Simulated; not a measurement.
`BCOC(F)F` + `[OH][Al]([F])[SH]` → `BC[O][Al]([F])[SH]` + `OC(F)F`  (substitution at a C–O bond)

Computed with an electronic-structure code on PBE0-D4/def2-TZVP structures; ΔE is electronic, products minus reactants. CCSD(T)/CBS is the MP2 limit (def2-TZVPP, def2-QZVPP) plus CCSD(T) − MP2 in def2-TZVPP, frozen cores. DFT in def2-TZVPP. B3LYP here is the variant with VWN-RPA as its local correlation; programs differ in this. One conformer a species, not always the lowest.

Problem. Is it downhill or uphill in electronic energy at CCSD(T)/CBS, and by how much? (Best estimate.)

Solution. The calculation gave: Uphill: ΔE = +4.4 kJ/mol.

Problem. What do these levels give: PBE-D4, r2SCAN-D4, B3LYP-D4, ωB97M-V, PBE, HF/def2-TZVPP, CCSD(T)/def2-TZVPP, HF/def2-QZVPP, MP2/def2-QZVPP, SCS-MP2/def2-QZVPP, HF/CBS(def2), CCSD/CBS(def2)? (An estimate is asked.)

Solution. The calculation gave: PBE-D4 -0.8, r2SCAN-D4 2.2, B3LYP-D4 -1.3, ωB97M-V 1.5, PBE -0.3, HF/def2-TZVPP -0.8, CCSD(T)/def2-TZVPP 3.2, HF/def2-QZVPP -0.4, MP2/def2-QZVPP 4.9, SCS-MP2/def2-QZVPP 3.8, HF/CBS(def2) -0.4, CCSD/CBS(def2) 3.8 kJ/mol.

Largest T1 diagnostic among the species: 0.012.

In def2-TZVPP, CCSD(T) changes the Hartree–Fock value by +3.9 kJ/mol (the triples alone add +0.5 kJ/mol) and MP2 changes it by +4.8 kJ/mol.

Wall times of runs on species here (6 to 11 atoms): PBE-D4/def2-TZVPP single point (4 runs), 1.4 to 3 s each; PBE0-D4/def2-TZVP vibrational analysis (3 runs), 39 s to 2.2 min each. They ran on 2 to 4 threads of Arm Neoverse V1 or Arm Neoverse V2 (where recorded). Some hosts were shared, and the program was a development build.
